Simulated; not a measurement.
What each rung costs, and what it gives

Saddle point of C2H6BFS, closed shell (C₂H₆BFS ([CH3][CH2][B]([F])[SH]) → C₂H₆ (CC) + BSF; bonds formed: C2–H5; bonds broken: B1–C2, S4–H5), PBE0-D4/def2-TZVP structure:

B1  (0.535, -0.083, 1.368)
C2  (-0.163, 0.596, -0.143)
C3  (-0.546, -0.568, -1.039)
S4  (2.156, 0.310, 1.734)
H5  (1.064, 0.676, 0.358)
F6  (-0.420, -0.825, 1.910)
H7  (0.303, 1.400, -0.734)
H8  (-1.001, 1.084, 0.362)
H9  (-1.171, -0.227, -1.867)
H10  (0.344, -1.039, -1.463)
H11  (-1.100, -1.326, -0.486)
(Å)

Barriers are electronic and count from the start structure reached by relaxing down the imaginary mode.

Computed with an electronic-structure code (basis: as named in each row); correlated methods freeze the cores. B3LYP uses VWN-RPA correlation. Extrapolation: Hartree–Fock as exp(−7.88 √X), correlation as X^−2.97.

Times are rough, for one single point on 4 threads of a shared host (Arm Neoverse V2).

The estimate by CCSD(T) at an estimated basis limit (MP2 extrapolated from triple and quadruple zeta, plus CCSD(T) − MP2 in triple zeta) is 238.7 kJ/mol.

```json
{"method": "HF", "basis": "STO-3G", "time (s)": "under 1", "barrier (kJ/mol)": "557.3", "method less estimate": "318.7"}
{"method": "PBE-D4", "basis": "STO-3G", "time (s)": "under 1", "barrier (kJ/mol)": "361.1", "method less estimate": "122.4"}
{"method": "SPW92", "basis": "def2-SVP", "time (s)": "under 1", "barrier (kJ/mol)": "184.0", "method less estimate": "-54.7"}
{"method": "B3LYP-D4", "basis": "6-31G", "time (s)": "under 1", "barrier (kJ/mol)": "245.4", "method less estimate": "6.7"}
{"method": "PBE-D4", "basis": "def2-SVP", "time (s)": "under 1", "barrier (kJ/mol)": "201.1", "method less estimate": "-37.6"}
{"method": "PBE0-D4", "basis": "def2-SVP", "time (s)": "under 1", "barrier (kJ/mol)": "223.4", "method less estimate": "-15.3"}
{"method": "SPW92", "basis": "def2-TZVPP", "time (s)": "1", "barrier (kJ/mol)": "187.5", "method less estimate": "-51.2"}
{"method": "PBE-D4", "basis": "def2-TZVPP", "time (s)": "2", "barrier (kJ/mol)": "203.4", "method less estimate": "-35.3"}
{"method": "BLYP-D4", "basis": "def2-TZVPP", "time (s)": "2", "barrier (kJ/mol)": "221.3", "method less estimate": "-17.4"}
{"method": "B3LYP-D4", "basis": "def2-TZVPP", "time (s)": "2", "barrier (kJ/mol)": "236.7", "method less estimate": "-2.0"}
{"method": "BHLYP-D4", "basis": "def2-TZVPP", "time (s)": "2", "barrier (kJ/mol)": "262.3", "method less estimate": "23.7"}
{"method": "PBE0-D4", "basis": "def2-TZVPP", "time (s)": "3", "barrier (kJ/mol)": "224.2", "method less estimate": "-14.5"}
{"method": "CAM-B3LYP-D4", "basis": "def2-TZVPP", "time (s)": "3", "barrier (kJ/mol)": "247.3", "method less estimate": "8.6"}
{"method": "r2SCAN-D4", "basis": "def2-TZVPP", "time (s)": "4", "barrier (kJ/mol)": "216.9", "method less estimate": "-21.8"}
{"method": "wB97M-V", "basis": "def2-SVP", "time (s)": "4", "barrier (kJ/mol)": "239.1", "method less estimate": "0.4"}
{"method": "r2SCAN0-D4", "basis": "def2-TZVPP", "time (s)": "4", "barrier (kJ/mol)": "231.2", "method less estimate": "-7.5"}
{"method": "CCSD(T)", "basis": "def2-SVP", "time (s)": "4", "barrier (kJ/mol)": "249.8", "method less estimate": "11.2"}
{"method": "RPA on PBE", "basis": "def2-TZVPP", "time (s)": "5", "barrier (kJ/mol)": "242.7", "method less estimate": "4.0"}
{"method": "B2PLYP", "basis": "def2-TZVPP", "time (s)": "5", "barrier (kJ/mol)": "237.4", "method less estimate": "-1.3"}
{"method": "PBE-QIDH", "basis": "def2-TZVPP", "time (s)": "5", "barrier (kJ/mol)": "235.5", "method less estimate": "-3.2"}
{"method": "wB97X-V", "basis": "def2-TZVPP", "time (s)": "6", "barrier (kJ/mol)": "247.4", "method less estimate": "8.7"}
{"method": "B97M-V", "basis": "def2-TZVPP", "time (s)": "8", "barrier (kJ/mol)": "228.5", "method less estimate": "-10.2"}
{"method": "wB97M-V", "basis": "def2-TZVPP", "time (s)": "8", "barrier (kJ/mol)": "240.2", "method less estimate": "1.5"}
{"method": "MP2", "basis": "def2-QZVPP", "time (s)": "24", "barrier (kJ/mol)": "226.0", "method less estimate": "-12.7"}
{"method": "CCSD(T)", "basis": "def2-TZVPP", "time (s)": "140", "barrier (kJ/mol)": "241.8", "method less estimate": "3.1"}
```

All methods are single points on the PBE0-D4 structures.

The T1 diagnostic stays at or below 0.015.

Labels in which every atom is bracketed show which atoms are joined, not bond orders.
